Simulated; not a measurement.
Program: an electronic-structure code.

The input (input.yaml):

```yaml
crystal:
  periodic: [false, false, false]
  atoms:
    - { symbol: Ge, position_ang: [-0.09607, -0.017743, 0.007433] }
    - { symbol: F, position_ang: [-0.358266, -0.225044, 1.735468] }
    - { symbol: O, position_ang: [1.635415, -0.220336, -0.374646] }
    - { symbol: H, position_ang: [1.774126, -1.101723, -0.752147] }
    - { symbol: H, position_ang: [-0.808674, 1.179933, -0.594205] }
    - { symbol: O, position_ang: [-0.817219, -1.520274, -0.627502] }
    - { symbol: H, position_ang: [-1.141436, -2.09118, 0.082573] }
    - { symbol: O, position_ang: [1.183279, 1.899078, 1.119006] }
    - { symbol: H, position_ang: [1.994881, 1.456657, 0.817896] }
    - { symbol: H, position_ang: [1.042262, 1.551334, 2.012724] }
basis:
  gaussian: { orbitals: def2-SVP }
hamiltonian:
  xc: b3lyp
neb:
  order_check: false
  images: 5
  f_tol: 0.05
  max_iterations: 8
  final_atoms:
    - { symbol: H, position_ang: [0.27526966, 0.27813364, 2.16309841] }
    - { symbol: H, position_ang: [1.52223227, 1.68701878, 0.93244851] }
    - { symbol: O, position_ang: [0.64780839, 1.27284439, 0.95866485] }
    - { symbol: H, position_ang: [-0.74810997, -1.03166348, 0.98760486] }
    - { symbol: O, position_ang: [-0.84159925, -0.917701, 0.01895247] }
    - { symbol: H, position_ang: [-0.38894969, 1.25165809, -1.60429165] }
    - { symbol: H, position_ang: [1.97734136, -1.16557766, -0.86702473] }
    - { symbol: O, position_ang: [1.76156378, -0.28497068, -1.20562303] }
    - { symbol: F, position_ang: [-0.03428477, -0.52039254, 2.59714112] }
    - { symbol: Ge, position_ang: [0.23702621, 0.34135248, -0.55437082] }
  initial_path: idpp
```

Launched with:

```bash
$ dft run input.yaml --threads 4 --pin off --max-ram 5120MiB --backend cpu --events-out ev --progress --plain --runs-dir out
```

**Question.** What happens when this is run?

**Answer.** The program refused the input.

```
Error: 6 input errors — fix all and re-run
  1. invalid value for `neb.final_atoms`: atom 0 is H but atom 0 of crystal.atoms is Ge — the final endpoint must list the same atoms in the same order
  2. invalid value for `neb.final_atoms`: atom 1 is H but atom 1 of crystal.atoms is F — the final endpoint must list the same atoms in the same order
  3. invalid value for `neb.final_atoms`: atom 4 is O but atom 4 of crystal.atoms is H — the final endpoint must list the same atoms in the same order
  4. invalid value for `neb.final_atoms`: atom 5 is H but atom 5 of crystal.atoms is O — the final endpoint must list the same atoms in the same order
  5. invalid value for `neb.final_atoms`: atom 8 is F but atom 8 of crystal.atoms is H — the final endpoint must list the same atoms in the same order
  6. invalid value for `neb.final_atoms`: atom 9 is Ge but atom 9 of crystal.atoms is H — the final endpoint must list the same atoms in the same order
```

Run time: the B3LYP/def2-SVP path search behind this (10 atoms in its input) lasted 0.02 s of wall time on 4 threads of Arm Neoverse V2. The host was shared, so the time is rough. The program was a development build.
